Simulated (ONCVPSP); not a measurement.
PBE ONCV dataset for rubidium (Rb), scalar-relativistic all-electron reference.

rubidium (Rb), optimised norm-conserving Vanderbilt (ONCV), made with ONCVPSP 4.0.1 (PBE, scalar-relativistic). Core [Ar] 3d10, reference 4s2 4p6 5s1. Waves: 4s+5s: rc 0.55 bohr, ncon 4, nbas 7, qcut 24.7 1/bohr, 2 projectors; 4p: rc 1.60 bohr, ncon 3, nbas 6, qcut 6.2 1/bohr, 3 projectors, debl 0.7 Ha; d scattering state at 0.23 Ha: rc 1.55 bohr, ncon 4, nbas 7, qcut 5.5 1/bohr, 2 projectors, debl 3.9 Ha; f scattering state at 0.11 Ha: rc 1.45 bohr, ncon 4, nbas 7, qcut 8.5 1/bohr, 3 projectors, debl 1.8 Ha. Local part: polynomial inside 0.40 bohr (lpopt 5, dvloc0 0 Ha). Core correction: Teter function, fcfact 3.25, rcfact 1.05.

All-electron outer shells of the reference configuration (PBE, scalar-relativistic, ld1.x):

```
shell  level (eV)  outermost node (bohr)  outermost maximum (bohr)
   3d     -103.96                      –                      0.39
   4s      -31.89                   0.62                      1.25
   4p      -15.96                   0.64                      1.42
   5s       -2.23                   1.79                      4.38
```

(1) Does this generation succeed?

Answers

(1) No. ONCVPSP 4.0.1 stopped with "ERROR pspot: first pseudo wave function has node, program will stop": the optimised pseudo-wave of the first projector has a node, so the radial equation cannot be inverted for a potential. The 4s radius of 0.55 bohr lies inside the outermost node of the all-electron wave at 0.62 bohr. It happened in the s channel.

Timing: the ONCVPSP run behind this lasted 0.33 s of wall time on one thread (processor not recorded).
